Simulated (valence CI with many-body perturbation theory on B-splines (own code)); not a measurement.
## E1 line list for Rn⁵³⁺

Level of theory: configuration interaction combined with many-body perturbation theory (CI+MBPT): five valence electrons over a frozen Dirac-Fock core [Ar] 3d10, a basis of 11 s, 11 p, 10 d, 8 f, 5 g, 2 h functions for each j, with the one-electron correlation potential Σ1 (screened to all orders), the two-electron term Σ2, the three-electron term Σ3, Breit, model QED; selected single and double excitations, second order for the rest, scaled by the run's own slope (own B-spline code, finite nucleus).

The last digits are not significant, and no measured levels were compared; by estimate large intervals hold to a few tenths of a per cent, small ones and those within an open d or f shell to about a per cent. Among the levels kept, up to 2100 cm⁻¹ of a level comes from second order outside the variational space, and about a tenth of that is noise between levels of different J, which matters for small intervals.

Lines 101 to 150 of 588 in falling wavelength, among levels below 861.17 eV, chosen from the strongest by gf and those to the six lowest levels. Wavelengths and rates use the calculated energies. Electric multipoles are in the length gauge with retardation, E1 and E2 with the static RPA response of the core. Weak lines are less certain than strong ones. Lines between different terms over intervals too small for the method are left out, as are lines whose strength nearly cancels. The highest levels of a list are the least certain.

Levels are named by their leading jj configuration (3d3/2^4 stands for four electrons in 3d with j = 3/2), which in mixed levels can hold well under half, so a name can repeat and another be missing. Letters in brackets count levels of one name in rising energy.

| λ vac (Å) | Upper | Lower | A (s⁻¹) | log gf | Branch % |
| --- | --- | --- | --- | --- | --- |
| 82.00 | (4s 4p1/2 4p3/2^2 4d5/2) J=7/2 [d] | (4s^2 4p3/2^2 4d5/2) J=9/2 | 1.26e+10 | -0.99 | 0.5 |
| 81.60 | (4s 4p1/2^2 4p3/2^2) J=3/2 | (4s^2 4p1/2 4p3/2^2) J=3/2 | 1.93e+10 | -1.11 | 1.1 |
| 81.59 | (4s 4p1/2 4p3/2^2 4d3/2) J=5/2 [e] | (4s^2 4p3/2^2 4d3/2) J=7/2 | 4.44e+10 | -0.58 | 0.7 |
| 80.03 | (4s 4p1/2^2 4p3/2 4d5/2) J=7/2 [b] | (4s^2 4p1/2 4p3/2 4d5/2) J=7/2 [a] | 1.79e+10 | -0.86 | 1.1 |
| 79.47 | (4s 4p1/2 4p3/2^2 4d3/2) J=3/2 [f] | (4s^2 4p3/2^2 4d3/2) J=5/2 | 3.40e+10 | -0.89 | 0.5 |
| 71.50 | (4s 4p1/2^2 4d3/2^2) J=3/2 | (4s 4p1/2^2 4p3/2 4d3/2) J=5/2 [b] | 3.24e+10 | -1.00 | 26.3 |
| 68.09 | (4s^2 4p1/2 4p3/2 4d3/2) J=3/2 [a] | (4s^2 4p1/2 4p3/2^2) J=1/2 | 6.70e+09 | -1.73 | 3.3 |
| 68.05 | (4s^2 4p1/2 4p3/2 4d3/2) J=1/2 [a] | (4s^2 4p1/2 4p3/2^2) J=1/2 | 6.05e+09 | -2.08 | 27.0 |
| 65.34 | (4s^2 4p1/2 4p3/2 4d3/2) J=5/2 [a] | (4s^2 4p1/2 4p3/2^2) J=5/2 | 1.69e+10 | -1.19 | 79.3 |
| 65.03 | (4s^2 4p1/2 4p3/2 4d3/2) J=3/2 [a] | (4s^2 4p1/2 4p3/2^2) J=5/2 | 1.90e+10 | -1.32 | 9.5 |
| 63.50 | (4s 4p1/2^2 4p3/2 4d3/2) J=3/2 [a] | (4s 4p1/2^2 4p3/2^2) J=5/2 | 4.02e+10 | -1.01 | 29.7 |
| 63.04 | (4s^2 4p1/2 4p3/2 4d3/2) J=7/2 | (4s^2 4p1/2 4p3/2^2) J=5/2 | 3.00e+09 | -1.84 | 99.9 |
| 62.83 | (4s^2 4p1/2 4p3/2 4d3/2) J=3/2 [a] | (4s^2 4p1/2 4p3/2^2) J=3/2 | 1.11e+10 | -1.58 | 5.5 |
| 62.80 | (4s^2 4p1/2 4p3/2 4d3/2) J=1/2 [a] | (4s^2 4p1/2 4p3/2^2) J=3/2 | 1.33e+10 | -1.80 | 59.4 |
| 62.73 | (4s^2 4p1/2^2 4d3/2) J=3/2 | (4s^2 4p1/2^2 4p3/2) J=3/2 | 3.31e+10 | -1.11 | 100.0 |
| 62.16 | (4s 4p1/2^2 4d3/2 4d5/2) J=7/2 [b] | (4s 4p1/2^2 4p3/2 4d5/2) J=7/2 [a] | 2.94e+10 | -0.87 | 7.6 |
| 62.16 | (4s 4p1/2^2 4d3/2^2) J=5/2 | (4s 4p1/2^2 4p3/2 4d3/2) J=7/2 | 2.61e+10 | -1.04 | 20.0 |
| 61.66 | (4s^2 4p1/2 4d3/2 4d5/2) J=9/2 | (4s^2 4p1/2 4p3/2 4d5/2) J=9/2 | 3.22e+10 | -0.74 | 16.2 |
| 60.15 | (4s 4p1/2^2 4d3/2^2) J=5/2 | (4s 4p1/2^2 4p3/2 4d3/2) J=5/2 [a] | 2.89e+10 | -1.03 | 22.1 |
| 60.12 | (4s 4p1/2^2 4d3/2 4d5/2) J=7/2 [a] | (4s 4p1/2^2 4p3/2 4d5/2) J=9/2 | 2.33e+10 | -1.00 | 6.4 |
| 59.43 | (4s^2 4p1/2 4p3/2 4d3/2) J=3/2 [b] | (4s^2 4p1/2 4p3/2^2) J=1/2 | 3.51e+09 | -2.13 | 0.1 |
| 59.12 | (4s^2 4p1/2 4p3/2 4d3/2) J=1/2 [b] | (4s^2 4p1/2 4p3/2^2) J=1/2 | 9.20e+08 | -3.02 | 0.0 |
| 58.48 | (4s 4p1/2^2 4d3/2 4d5/2) J=9/2 | (4s 4p1/2^2 4p3/2 4d5/2) J=9/2 | 5.28e+10 | -0.57 | 22.8 |
| 57.69 | (4s^2 4p1/2 4p3/2 4d3/2) J=5/2 [b] | (4s^2 4p1/2 4p3/2^2) J=5/2 | 4.69e+09 | -1.85 | 0.1 |
| 57.09 | (4s^2 4p1/2 4p3/2 4d3/2) J=3/2 [b] | (4s^2 4p1/2 4p3/2^2) J=5/2 | 3.68e+09 | -2.14 | 0.1 |
| 56.85 | (4s^2 4p1/2^2 4f5/2) J=5/2 | (4s^2 4p1/2^2 4d5/2) J=5/2 | 1.41e+10 | -1.39 | 3.8 |
| 55.59 | (4s^2 4p1/2 4p3/2 4f7/2) J=7/2 [b] | (4s^2 4p1/2 4p3/2 4d5/2) J=7/2 [b] | 3.16e+10 | -0.93 | 10.4 |
| 55.38 | (4s^2 4p1/2 4p3/2 4d3/2) J=3/2 [b] | (4s^2 4p1/2 4p3/2^2) J=3/2 | 9.12e+08 | -2.78 | 0.0 |
| 55.11 | (4s 4p1/2^2 4p3/2 4f7/2) J=3/2 | (4s 4p1/2^2 4p3/2 4d5/2) J=1/2 | 8.83e+10 | -0.79 | 18.9 |
| 55.11 | (4s^2 4p1/2 4p3/2 4d3/2) J=1/2 [b] | (4s^2 4p1/2 4p3/2^2) J=3/2 | 2.58e+10 | -1.63 | 0.6 |
| 54.78 | (4s 4p1/2^2 4p3/2 4f7/2) J=7/2 [a] | (4s 4p1/2^2 4p3/2 4d5/2) J=7/2 [a] | 5.25e+10 | -0.72 | 13.3 |
| 54.73 | (4s 4p1/2^2 4p3/2 4f5/2) J=5/2 [b] | (4s 4p1/2^2 4p3/2 4d5/2) J=3/2 [a] | 3.45e+10 | -1.03 | 2.6 |
| 54.56 | (4s^2 4p1/2 4p3/2 4f7/2) J=5/2 [b] | (4s^2 4p1/2 4p3/2 4d5/2) J=3/2 [b] | 5.64e+10 | -0.82 | 11.0 |
| 53.17 | (4s 4p1/2^2 4p3/2 4f7/2) J=7/2 [a] | (4s 4p1/2^2 4p3/2 4d5/2) J=5/2 [a] | 1.34e+11 | -0.34 | 33.8 |
| 53.15 | (4s 4p1/2^2 4p3/2 4f7/2) J=5/2 [a] | (4s 4p1/2^2 4p3/2 4d5/2) J=3/2 [a] | 1.17e+11 | -0.53 | 14.2 |
| 53.11 | (4s^2 4p1/2 4p3/2 4d5/2) J=3/2 [a] | (4s^2 4p1/2 4p3/2^2) J=1/2 | 3.06e+09 | -2.29 | 0.9 |
| 52.98 | (4s^2 4p1/2^2 4f7/2) J=7/2 | (4s^2 4p1/2^2 4d5/2) J=5/2 | 2.64e+11 | -0.05 | 99.8 |
| 52.90 | (4s^2 4p1/2 4p3/2 4d5/2) J=7/2 [a] | (4s^2 4p1/2 4p3/2^2) J=5/2 | 1.43e+09 | -2.32 | 96.7 |
| 52.90 | (4s 4p1/2^2 4p3/2 4f7/2) J=7/2 [b] | (4s 4p1/2^2 4p3/2 4d5/2) J=7/2 [b] | 8.14e+10 | -0.56 | 6.9 |
| 52.75 | (4s 4p1/2^2 4d3/2 4d5/2) J=7/2 [b] | (4s 4p1/2^2 4p3/2 4d3/2) J=5/2 [b] | 1.07e+11 | -0.45 | 27.8 |
| 52.54 | (4s 4p1/2^2 4p3/2 4d5/2) J=3/2 [a] | (4s 4p1/2^2 4p3/2^2) J=3/2 | 1.51e+11 | -0.60 | 29.9 |
| 52.48 | (4s 4p1/2^2 4p3/2 4f7/2) J=9/2 [b] | (4s 4p1/2^2 4p3/2 4d5/2) J=7/2 [b] | 9.56e+10 | -0.40 | 7.1 |
| 52.21 | (4s^2 4p1/2 4p3/2 4f7/2) J=7/2 [b] | (4s^2 4p1/2 4p3/2 4d5/2) J=5/2 [a] | 2.15e+11 | -0.15 | 71.1 |
| 52.19 | (4s 4p1/2^2 4d3/2 4d5/2) J=5/2 [b] | (4s 4p1/2^2 4p3/2 4d3/2) J=5/2 [b] | 7.95e+10 | -0.71 | 15.1 |
| 52.05 | (4s^2 4p1/2 4p3/2 4f7/2) J=5/2 [a] | (4s^2 4p1/2 4p3/2 4d5/2) J=3/2 [a] | 2.84e+11 | -0.16 | 72.4 |
| 51.99 | (4s^2 4p1/2 4p3/2 4f7/2) J=7/2 [a] | (4s^2 4p1/2 4p3/2 4d5/2) J=7/2 [a] | 7.00e+10 | -0.64 | 13.2 |
| 51.98 | (4s 4p1/2^2 4p3/2 4f7/2) J=3/2 | (4s 4p1/2^2 4p3/2 4d5/2) J=3/2 [a] | 2.01e+11 | -0.49 | 42.8 |
| 51.89 | (4s 4p1/2^2 4d3/2 4d5/2) J=3/2 [b] | (4s 4p1/2^2 4p3/2 4d3/2) J=1/2 [b] | 6.28e+10 | -0.99 | 13.2 |
| 51.57 | (4s 4p1/2^2 4d5/2^2) J=5/2 | (4s 4p1/2^2 4p3/2 4d5/2) J=3/2 [b] | 3.88e+11 | -0.03 | 29.1 |
| 51.53 | (4s 4p1/2^2 4p3/2 4f7/2) J=5/2 [a] | (4s 4p1/2^2 4p3/2 4d5/2) J=5/2 [a] | 1.32e+11 | -0.50 | 16.0 |

The run behind this took 7.1 min of wall time on one thread of Intel Xeon Platinum 8259CL (Skylake/Cascade Lake). The host was shared, so the time is rough.
